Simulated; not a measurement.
Species: Ge3+. Configuration: [Ar] 3d10 4s1. Calculated with a radial shooting solver on a logarithmic mesh with Libxc functionals: scalar-relativistic Kohn-Sham, LDA (Slater exchange, Perdew-Zunger correlation), spin-polarised, spherical densities, finite nucleus; open shells are filled with parallel spins first; Fermi nuclear charge, rms radius 4.0742 fm.

Local quantities along the radius. ELF = 1/(1 + alpha^2) is the electron localisation function; alpha = (tau - tau_W)/tau_unif compares the Pauli kinetic energy density with that of the uniform gas (summed over spins). tau is taken from the large components.

```
   r/bohr * ELF (the largest magnitude, 1, reaches the edge; | marks zero)
 0.003914 |                                                      *
 0.005097 |                                                      *
 0.006637 |                                                      *
 0.008642 |                                                      *
  0.01116 |                                                      *
  0.01454 |                                                      *
  0.01893 |                                                      *
  0.02445 |                                                     *
  0.03184 |                                                   *
  0.04146 |                                            *
  0.05355 |                           *
  0.06973 |               *
   0.0908 |                    *
   0.1182 |                                   *
   0.1527 |                                           *
   0.1989 |                                       *
    0.259 |                   *
   0.3345 |             *
   0.4356 |                              *
   0.5672 |                                         *
   0.7326 |                                        *
    0.954 |                            *
    1.242 |             *
    1.617 |         *
    2.089 |                   *
    2.721 |                               *
    3.543 |                                 *
    4.576 |                      *
```

On this mesh the ELF has minima near r = 0.070, 0.29, 1.6 bohr, which separate the shells, and maxima near 0.15 (0.79), 0.64 (0.77), 3.1 (0.63).

Time and hardware: the calculation behind this took 0.13 s of wall time on one thread (processor not recorded).
